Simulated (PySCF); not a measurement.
# Ds(104+) (darmstadtium, charge +104) across methods

[He] 2s2 2p2, high-spin 3P determinant. Calculation: PySCF 2.14, in an even-tempered Gaussian basis (17 s from 110 bohr⁻², ratio 2.2; 10 p from 140 bohr⁻², ratio 2.2; 5 d from 510 bohr⁻², ratio 2.4; 5 f from 770 bohr⁻², ratio 2.4; 4 g from 1200 bohr⁻², ratio 2.4); the non-relativistic Hamiltonian (point nucleus).

```
 method   E (hartree)  mean ε 2s α (eV)  mean ε 2s β (eV)  mean ε 2p α (eV)  Σ⟨r²⟩ (bohr²)   ⟨S²⟩
    UHF  -17794.24309          -38752.1          -38578.3          -38419.1        0.01294  2.000
r2SCANh     -17794.22          -38558.5          -38443.4          -38227.9        0.01294  2.000
    LDA     -17782.69          -38492.0          -38400.0          -38162.8        0.01295  2.000
   PBE0     -17793.68          -38568.9          -38458.6          -38238.0        0.01294  2.000
 r2SCAN     -17794.20          -38536.9          -38428.2          -38206.6        0.01294  2.000
    PBE     -17793.43          -38507.4          -38418.0          -38177.2        0.01294  2.000
```

Q: Estimate the same row for M06-L.

A: E (hartree) = -17794.43; mean ε 2s α (eV) = -38534.1; mean ε 2s β (eV) = -38432.4; mean ε 2p α (eV) = -38204.5; Σ⟨r²⟩ (bohr²) = 0.01293; ⟨S²⟩ = 2.000.

A non-relativistic calculation at this Z misses sizeable relativistic shifts. Spin-orbit coupling is strong in this species (close to jj coupling), so the high-spin LS determinant is a model state, not a physical level.
